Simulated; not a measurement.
The structure below was handed to an optimiser as a first guess. [GaF3]+, multiplicity 4.

```xyz
4

Ga     0.0075     0.0262     0.0251
F     -1.4601    -0.9115     0.0289
F      0.0220     1.6019    -0.6843
F      1.4306    -0.7166     0.6303
```
Charge +1, spin multiplicity 4.

Task: What does the optimisation end at, by PBE/def2-TZVP, unrestricted?

Result: After 19 energy evaluations the energy has fallen by 80.8 kcal/mol and it ends as a complex of F2Ga + F (closest contact F2···F4 2.0 Å, total charge +1). Against the intended bonding: No longer counted as bonds: Ga1–F2 (1.74 → 2.66 Å). The end point (C2v): minimum of the loosely bound pieces.

Final geometry:
```xyz
4

Ga     0.5583     0.8228     0.8423
F     -0.5811    -0.8583    -0.8800
F     -0.6225     1.0852    -0.6037
F      0.6452    -1.0497     0.6414
```

At this level the state lies 80.2 kcal/mol above the end found at multiplicity 2. At the end point <S²> = 3.76. Which piece holds the charge and spin is not read from the run. Distances between the pieces and their soft modes are only loosely converged. Bonds are judged by distance (1.2 times the sum of covalent radii, 1.32 for bridging hydrogen, 1.5 where pieces are held stiffly; atoms across a flat four-ring of two O, N, S or halogen bridges, and doubly bridged s-block atoms, are not joined).
